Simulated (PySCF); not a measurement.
PySCF input file for Si(Cl)3(SeH) (Cl₃HSeSi), SMILES Cl[Si](Cl)(Cl)[SeH], PBE/def2-TZVP. The structure is a stationary point at PBE0-D3(BJ)/def2-SVP. The structure was generated by enumeration, and PubChem lists no compound with its InChIKey, so it may never have been made. Other conformers were not sampled.

```python
import numpy as np
from pyscf import gto, scf, dft, lo
from pyscf.data import radii
from pyscf.prop.polarizability import rks as pol

mol = gto.M(
    atom='''
    Cl   -0.90056599   -1.23459087   -1.64709837
    Si    0.00927188   -0.42567098    0.00000000
    Cl   -0.90056607   -1.23459087    1.64709833
    Cl    1.98893165   -0.93684747    0.00000005
    Se   -0.05284312    1.82445939   -0.00000000
    H    -1.52573342    1.83027109   -0.00000004
    ''',
    basis='def2-TZVP',
    charge=0,
    spin=0,
    symmetry=True,
    max_memory=1600,
    verbose=4,
)
mf = dft.RKS(mol, xc='pbe').density_fit(auxbasis='def2-universal-jkfit')
mf.grids.level = 3
mf.conv_tol = 1e-10
mf.max_cycle = 100
mf.kernel()
mf.analyze()

# [left out here: the lines that compute and print the populations, bond orders and multipoles]
```

It prints:

```
[...]
MO #128 (A' #81), energy= 1.58929864247243 occ= 0
MO #129 (A' #82), energy= 1.59500660973688 occ= 0
MO #130 (A" #48), energy= 1.61123047343646 occ= 0
MO #131 (A" #49), energy= 1.65295670096448 occ= 0
MO #132 (A' #83), energy= 1.65637516895427 occ= 0
MO #133 (A" #50), energy= 1.66194871667124 occ= 0
MO #134 (A' #84), energy= 1.69041028690999 occ= 0
MO #135 (A" #51), energy= 1.69114092843062 occ= 0
MO #136 (A' #85), energy= 1.7180088185071 occ= 0
MO #137 (A" #52), energy= 1.74099422273668 occ= 0
MO #138 (A' #86), energy= 1.78539966764154 occ= 0
MO #139 (A' #87), energy= 1.79239928330597 occ= 0
MO #140 (A" #53), energy= 1.79439448842832 occ= 0
MO #141 (A" #54), energy= 1.80487026717541 occ= 0
MO #142 (A' #88), energy= 1.8145865493232 occ= 0
MO #143 (A" #55), energy= 1.83161631371965 occ= 0
MO #144 (A' #89), energy= 1.84004643108252 occ= 0
MO #145 (A" #56), energy= 1.84360342712997 occ= 0
MO #146 (A' #90), energy= 1.86396096513634 occ= 0
MO #147 (A' #91), energy= 1.89620706647892 occ= 0
MO #148 (A' #92), energy= 1.95233094348202 occ= 0
MO #149 (A" #57), energy= 1.9618991633834 occ= 0
MO #150 (A" #58), energy= 1.97816790522213 occ= 0
MO #151 (A' #93), energy= 1.98006118899529 occ= 0
MO #152 (A" #59), energy= 1.981290204274 occ= 0
MO #153 (A" #60), energy= 1.98202075917664 occ= 0
MO #154 (A' #94), energy= 1.98217529807355 occ= 0
MO #155 (A' #95), energy= 2.00137461107797 occ= 0
MO #156 (A' #96), energy= 2.03223417288262 occ= 0
MO #157 (A" #61), energy= 2.041656711692 occ= 0
MO #158 (A" #62), energy= 2.08202540400352 occ= 0
MO #159 (A' #97), energy= 2.09805757728566 occ= 0
MO #160 (A" #63), energy= 2.12227216334236 occ= 0
MO #161 (A' #98), energy= 2.1296188610165 occ= 0
MO #162 (A' #99), energy= 2.14443728239816 occ= 0
MO #163 (A' #100), energy= 2.15746592863715 occ= 0
MO #164 (A" #64), energy= 2.16642051921248 occ= 0
MO #165 (A" #65), energy= 2.17215583426491 occ= 0
MO #166 (A' #101), energy= 2.17315740358667 occ= 0
MO #167 (A' #102), energy= 2.25109364171769 occ= 0
MO #168 (A' #103), energy= 2.28660406859187 occ= 0
MO #169 (A" #66), energy= 2.31171191540233 occ= 0
MO #170 (A' #104), energy= 2.3433492981646 occ= 0
MO #171 (A' #105), energy= 2.41995055613563 occ= 0
MO #172 (A" #67), energy= 2.43903249130041 occ= 0
MO #173 (A' #106), energy= 2.45652646586872 occ= 0
MO #174 (A" #68), energy= 2.50068804834029 occ= 0
MO #175 (A" #69), energy= 2.51682218172946 occ= 0
MO #176 (A' #107), energy= 2.5586706393706 occ= 0
MO #177 (A' #108), energy= 2.58078681799548 occ= 0
MO #178 (A' #109), energy= 2.71628759583226 occ= 0
MO #179 (A" #70), energy= 2.87164187378936 occ= 0
MO #180 (A' #110), energy= 2.88541412382473 occ= 0
MO #181 (A" #71), energy= 3.34633810158125 occ= 0
MO #182 (A' #111), energy= 3.44207153164955 occ= 0
MO #183 (A" #72), energy= 3.44682163607014 occ= 0
MO #184 (A' #112), energy= 3.46495717596892 occ= 0
MO #185 (A' #113), energy= 3.69552096180577 occ= 0
MO #186 (A" #73), energy= 6.08204408276628 occ= 0
MO #187 (A' #114), energy= 6.09405377247006 occ= 0
MO #188 (A' #115), energy= 6.12129190675185 occ= 0
MO #189 (A' #116), energy= 6.50214935744464 occ= 0
MO #190 (A' #117), energy= 10.1198107384935 occ= 0
MO #191 (A" #74), energy= 10.5232520176052 occ= 0
MO #192 (A" #75), energy= 10.5352127331446 occ= 0
MO #193 (A' #118), energy= 10.538677579448 occ= 0
MO #194 (A" #76), energy= 10.5492157067838 occ= 0
MO #195 (A' #119), energy= 10.5666957717336 occ= 0
MO #196 (A' #120), energy= 10.5782235120776 occ= 0
MO #197 (A" #77), energy= 10.8867134047992 occ= 0
MO #198 (A' #121), energy= 10.8982549123466 occ= 0
MO #199 (A' #122), energy= 11.2728253253434 occ= 0
MO #200 (A' #123), energy= 24.6897232301122 occ= 0
MO #201 (A" #78), energy= 24.6970774710148 occ= 0
MO #202 (A' #124), energy= 24.8638248679717 occ= 0
 ** Mulliken pop on meta-lowdin orthogonal AOs  **
 ** Mulliken pop  **
pop of  0 Cl 1s           1.99999
pop of  0 Cl 2s           1.99963
pop of  0 Cl 3s           1.86589
pop of  0 Cl 4s           0.00224
pop of  0 Cl 5s           0.00023
pop of  0 Cl 2px          1.99989
pop of  0 Cl 2py          1.99989
pop of  0 Cl 2pz          1.99988
pop of  0 Cl 3px          1.83124
pop of  0 Cl 3py          1.85176
pop of  0 Cl 3pz          1.66028
pop of  0 Cl 4px          0.00193
pop of  0 Cl 4py          0.00225
pop of  0 Cl 4pz          0.00228
pop of  0 Cl 5px          0.00028
pop of  0 Cl 5py          0.00026
pop of  0 Cl 5pz          0.00056
pop of  0 Cl 6px          0.00013
pop of  0 Cl 6py          0.00016
pop of  0 Cl 6pz          0.00013
pop of  0 Cl 3dxy         0.00217
pop of  0 Cl 3dyz         0.00568
pop of  0 Cl 3dz^2        0.00594
pop of  0 Cl 3dxz         0.00653
pop of  0 Cl 3dx2-y2      0.00194
pop of  0 Cl 4dxy         0.00021
pop of  0 Cl 4dyz         0.00046
pop of  0 Cl 4dz^2        0.00052
pop of  0 Cl 4dxz         0.00047
pop of  0 Cl 4dx2-y2      0.00027
pop of  0 Cl 4f-3         0.00007
pop of  0 Cl 4f-2         0.00042
pop of  0 Cl 4f-1         0.00043
pop of  0 Cl 4f+0         0.00031
pop of  0 Cl 4f+1         0.00050
pop of  0 Cl 4f+2         0.00026
pop of  0 Cl 4f+3         0.00006
pop of  1 Si 1s           1.99998
pop of  1 Si 2s           1.99961
pop of  1 Si 3s           0.99766
pop of  1 Si 4s           0.01097
pop of  1 Si 5s           0.00030
pop of  1 Si 2px          1.99981
pop of  1 Si 2py          1.99981
pop of  1 Si 2pz          1.99981
pop of  1 Si 3px          0.63173
pop of  1 Si 3py          0.73824
pop of  1 Si 3pz          0.66272
pop of  1 Si 4px          0.01473
pop of  1 Si 4py          0.01380
pop of  1 Si 4pz          0.01459
pop of  1 Si 5px          0.00112
pop of  1 Si 5py          0.00057
pop of  1 Si 5pz          0.00124
pop of  1 Si 6px          0.00006
pop of  1 Si 6py          0.00005
pop of  1 Si 6pz          0.00006
pop of  1 Si 3dxy         0.01347
pop of  1 Si 3dyz         0.01846
pop of  1 Si 3dz^2        0.01631
pop of  1 Si 3dxz         0.01652
pop of  1 Si 3dx2-y2      0.01629
pop of  1 Si 4dxy         0.00204
pop of  1 Si 4dyz         0.00288
pop of  1 Si 4dz^2        0.00326
pop of  1 Si 4dxz         0.00345
pop of  1 Si 4dx2-y2      0.00396
pop of  1 Si 4f-3         0.00149
pop of  1 Si 4f-2         0.00020
pop of  1 Si 4f-1         0.00133
pop of  1 Si 4f+0         0.00132
pop of  1 Si 4f+1         0.00162
pop of  1 Si 4f+2         0.00136
pop of  1 Si 4f+3         0.00095
pop of  2 Cl 1s           1.99999
pop of  2 Cl 2s           1.99963
pop of  2 Cl 3s           1.86589
pop of  2 Cl 4s           0.00224
pop of  2 Cl 5s           0.00023
pop of  2 Cl 2px          1.99989
pop of  2 Cl 2py          1.99989
pop of  2 Cl 2pz          1.99988
pop of  2 Cl 3px          1.83124
pop of  2 Cl 3py          1.85176
pop of  2 Cl 3pz          1.66028
pop of  2 Cl 4px          0.00193
pop of  2 Cl 4py          0.00225
pop of  2 Cl 4pz          0.00228
pop of  2 Cl 5px          0.00028
pop of  2 Cl 5py          0.00026
pop of  2 Cl 5pz          0.00056
pop of  2 Cl 6px          0.00013
pop of  2 Cl 6py          0.00016
pop of  2 Cl 6pz          0.00013
pop of  2 Cl 3dxy         0.00217
pop of  2 Cl 3dyz         0.00568
pop of  2 Cl 3dz^2        0.00594
pop of  2 Cl 3dxz         0.00653
pop of  2 Cl 3dx2-y2      0.00194
pop of  2 Cl 4dxy         0.00021
pop of  2 Cl 4dyz         0.00046
pop of  2 Cl 4dz^2        0.00052
pop of  2 Cl 4dxz         0.00047
pop of  2 Cl 4dx2-y2      0.00027
pop of  2 Cl 4f-3         0.00007
pop of  2 Cl 4f-2         0.00042
pop of  2 Cl 4f-1         0.00043
pop of  2 Cl 4f+0         0.00031
pop of  2 Cl 4f+1         0.00050
pop of  2 Cl 4f+2         0.00026
pop of  2 Cl 4f+3         0.00006
pop of  3 Cl 1s           1.99999
pop of  3 Cl 2s           1.99963
pop of  3 Cl 3s           1.86273
pop of  3 Cl 4s           0.00202
pop of  3 Cl 5s           0.00022
pop of  3 Cl 2px          1.99987
pop of  3 Cl 2py          1.99989
pop of  3 Cl 2pz          1.99989
pop of  3 Cl 3px          1.54460
pop of  3 Cl 3py          1.88829
pop of  3 Cl 3pz          1.90969
pop of  3 Cl 4px          0.00260
pop of  3 Cl 4py          0.00242
pop of  3 Cl 4pz          0.00176
pop of  3 Cl 5px          0.00064
pop of  3 Cl 5py          0.00019
pop of  3 Cl 5pz          0.00015
pop of  3 Cl 6px          0.00013
pop of  3 Cl 6py          0.00018
pop of  3 Cl 6pz          0.00013
pop of  3 Cl 3dxy         0.00549
pop of  3 Cl 3dyz         0.00063
pop of  3 Cl 3dz^2        0.00354
pop of  3 Cl 3dxz         0.00424
pop of  3 Cl 3dx2-y2      0.00831
pop of  3 Cl 4dxy         0.00058
pop of  3 Cl 4dyz         0.00008
pop of  3 Cl 4dz^2        0.00021
pop of  3 Cl 4dxz         0.00057
pop of  3 Cl 4dx2-y2      0.00046
pop of  3 Cl 4f-3         0.00053
pop of  3 Cl 4f-2         0.00009
pop of  3 Cl 4f-1         0.00006
pop of  3 Cl 4f+0         0.00017
pop of  3 Cl 4f+1         0.00042
pop of  3 Cl 4f+2         0.00023
pop of  3 Cl 4f+3         0.00056
pop of  4 Se 1s           1.99997
pop of  4 Se 2s           1.99959
pop of  4 Se 3s           1.99861
pop of  4 Se 4s           1.76882
pop of  4 Se 5s           0.00250
pop of  4 Se 6s           0.00167
pop of  4 Se 2px          1.99998
pop of  4 Se 2py          1.99998
pop of  4 Se 2pz          1.99998
pop of  4 Se 3px          1.99974
pop of  4 Se 3py          1.99974
pop of  4 Se 3pz          1.99980
pop of  4 Se 4px          1.16376
pop of  4 Se 4py          1.30303
pop of  4 Se 4pz          1.87947
pop of  4 Se 5px          0.01055
pop of  4 Se 5py          0.00551
pop of  4 Se 5pz          0.00153
pop of  4 Se 6px          0.00050
pop of  4 Se 6py          0.00073
pop of  4 Se 6pz          0.00031
pop of  4 Se 3dxy         1.99973
pop of  4 Se 3dyz         1.99979
pop of  4 Se 3dz^2        1.99978
pop of  4 Se 3dxz         1.99979
pop of  4 Se 3dx2-y2      1.99966
pop of  4 Se 4dxy         0.00392
pop of  4 Se 4dyz         0.00435
pop of  4 Se 4dz^2        0.00659
pop of  4 Se 4dxz         0.00165
pop of  4 Se 4dx2-y2      0.01009
pop of  4 Se 5dxy         0.00097
pop of  4 Se 5dyz         0.00088
pop of  4 Se 5dz^2        0.00035
pop of  4 Se 5dxz         0.00020
pop of  4 Se 5dx2-y2      0.00046
pop of  4 Se 6dxy         0.00004
pop of  4 Se 6dyz         0.00004
pop of  4 Se 6dz^2        0.00008
pop of  4 Se 6dxz         0.00001
pop of  4 Se 6dx2-y2      0.00012
pop of  4 Se 4f-3         0.00046
pop of  4 Se 4f-2         0.00007
pop of  4 Se 4f-1         0.00087
pop of  4 Se 4f+0         0.00076
pop of  4 Se 4f+1         0.00058
pop of  4 Se 4f+2         0.00012
pop of  4 Se 4f+3         0.00027
pop of  5 H 1s            0.89648
pop of  5 H 2s            0.00730
pop of  5 H 3s            0.00100
pop of  5 H 2px           0.00344
pop of  5 H 2py           0.00037
pop of  5 H 2pz           0.00083
 [note: PySCF takes these on meta-Lowdin orbitals]
 ** Mulliken atomic charges  **
charge of    0Cl =     -0.24513
charge of    1Si =      0.80827
charge of    2Cl =     -0.24513
charge of    3Cl =     -0.24116
charge of    4Se =     -0.16742
charge of    5H =      0.09058
Dipole moment(X, Y, Z, Debye): -0.60241,  0.88247, -0.00000
Mulliken charges [-0.1583  0.5071 -0.1583 -0.1609 -0.1662  0.1367] spin [0. 0. 0. 0. 0. 0.]
lowdin charges [ 0.2772 -1.0614  0.2772  0.2884  0.1532  0.0654] spin [0. 0. 0. 0. 0. 0.]
meta_lowdin charges [-0.2451  0.8083 -0.2451 -0.2412 -0.1674  0.0906] spin [0. 0. 0. 0. 0. 0.]
IAO charges [-0.269   0.8969 -0.269  -0.2671 -0.1719  0.08  ] spin [0. 0. 0. 0. 0. 0.]
bond order Cl1-Si2: Mayer 1.223, Wiberg (Lowdin) 1.875
bond order Si2-Cl3: Mayer 1.223, Wiberg (Lowdin) 1.875
bond order Si2-Cl4: Mayer 1.216, Wiberg (Lowdin) 1.881
bond order Si2-Se5: Mayer 1.203, Wiberg (Lowdin) 1.657
bond order Se5-H6: Mayer 0.934, Wiberg (Lowdin) 0.996
dipole / D [-0.6024  0.8825 -0.    ] traceless quadrupole (Buckingham) / D A [[ 2.6923 -2.6104  0.    ]
 [-2.6104  0.632  -0.    ]
 [ 0.     -0.     -3.3243]]
ESP charges [-0.0018 -0.1465 -0.0018  0.0554 -0.0701  0.1649]
Isotropic polarizability 86.162994766
Polarizability anisotropy 12.934029355
```

The run converged.

Cost: around 70 core-seconds (rough).
